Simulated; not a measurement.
Question: Name a neutral molecule of C, N, O, Si and H with size of the dipole moment (B3LYP/def2-TZVPP) between 0.90 and 1.20 D and HOMO energy (B3LYP/def2-TZVPP) between -7.10 and -6.80 eV (PBE0-D4/def2-TZVP geometry).

Answer: `NC1O[SiH2]1` (1.06 D, -6.82 eV); `OC1=NC[SiH2]1` (0.90 D, -6.91 eV); `[SiH3]OC1=N[SiH2]1` (0.95 D, -6.86 eV); `N[SiH2]C1O[SiH2]1` (1.07 D, -6.82 eV); `OC([SiH3])N[SiH3]` (1.08 D, -6.86 eV). Other molecules can fit too; these were computed, each in one conformer that needn't be the lowest.

B3LYP here is the variant with VWN-RPA as its local correlation; programs differ in this.

Wall-clock times of runs on species here: PBE0-D4/def2-TZVP vibrational analysis (2 runs), 2 to 10 min each. They ran on 2 to 4 threads of Arm Neoverse V1 (where recorded). Some shared hosts; development build.
